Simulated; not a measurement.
All-electron atom: C4+ in 1s1.75 2s0.25 (fractional occupations, a model configuration).

Calculated with a radial shooting solver on a logarithmic mesh with Libxc functionals: scalar-relativistic Kohn-Sham, Wu-Cohen GGA, spin-unpolarised, spherical densities, finite nucleus; Fermi nuclear charge, rms radius 2.4702 fm.

Energy parts (hartree):
part                     energy
total                 -29.61004
kinetic                29.59746
electron-nucleus      -62.12919
Hartree                 5.93470
exchange-correlation   -3.01300

Orbitals (lengths in bohr, moments of r in powers of bohr; r(max) is where P^2 peaks):
orbital  occ.  eigenvalue (hartree)  r(max)    <r^2>  <1/r>
1s       1.75             -13.62937  0.1721  0.09444  5.741
2s       0.25              -2.71704   1.016    1.660  1.235

The highest occupied level is 2s at -73.935 eV. The density falls to 0.001 e/bohr^3 at r = 1.97 bohr. The electron density at the nucleus is 113.5 e/bohr^3 (large components only). Summed over all electrons, <r^2> = 0.5803 bohr^2, which gives a Langevin (diamagnetic) susceptibility term of -0.46 x 10^-6 cm^3/mol.

Timing: the calculation behind this needed 0.03 s (wall time) on one thread (processor not recorded).
